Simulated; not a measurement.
Task: The mean radii <r> (bohr) of the occupied orbitals of an atom or ion are listed with their occupations. Calculated with a radial shooting solver on a logarithmic mesh with Libxc functionals: scalar-relativistic Kohn-Sham, PBEsol, spin-polarised, spherical densities, finite nucleus; Fermi nuclear charge, rms radius of each element as measured or else 0.836 A^(1/3) + 0.57 fm.

| orbital | occ. | <r> |
|---|---|---|
| 1s up | 1 | 0.01260 |
| 1s down | 1 | 0.01260 |
| 2s up | 1 | 0.05286 |
| 2s down | 1 | 0.05285 |
| 2p up | 3 | 0.05000 |
| 2p down | 3 | 0.05000 |
| 3s up | 1 | 0.1365 |
| 3s down | 1 | 0.1365 |
| 3p up | 3 | 0.1419 |
| 3p down | 3 | 0.1419 |
| 3d up | 5 | 0.1294 |
| 3d down | 5 | 0.1294 |
| 4s up | 1 | 0.2930 |
| 4s down | 1 | 0.2930 |
| 4p up | 3 | 0.3174 |
| 4p down | 3 | 0.3173 |
| 4d up | 5 | 0.3274 |
| 4d down | 5 | 0.3272 |
| 4f up | 7 | 0.3169 |
| 4f down | 7 | 0.3165 |
| 5s up | 1 | 0.5810 |
| 5s down | 1 | 0.5792 |
| 5p up | 3 | 0.6404 |
| 5p down | 3 | 0.6391 |
| 5d up | 5 | 0.7007 |

Name the element and its charge. Open shells, if any, are filled with parallel spins first.

Result: Z = 97, berkelium, charge +24: Bk24+ in [Xe] 4f14 5d5. The 1s radius gives Z: for a bare nucleus <r> = (2 gamma + 1)/(2Z) with gamma = sqrt(1 - (Z/c)^2), 0.01244 bohr for Z = 97, and screening makes it slightly larger (0.01260 here). The occupations add up to 73, and the charge is Z minus that.

Timing: the run behind this took 0.28 s on one thread (processor not recorded).
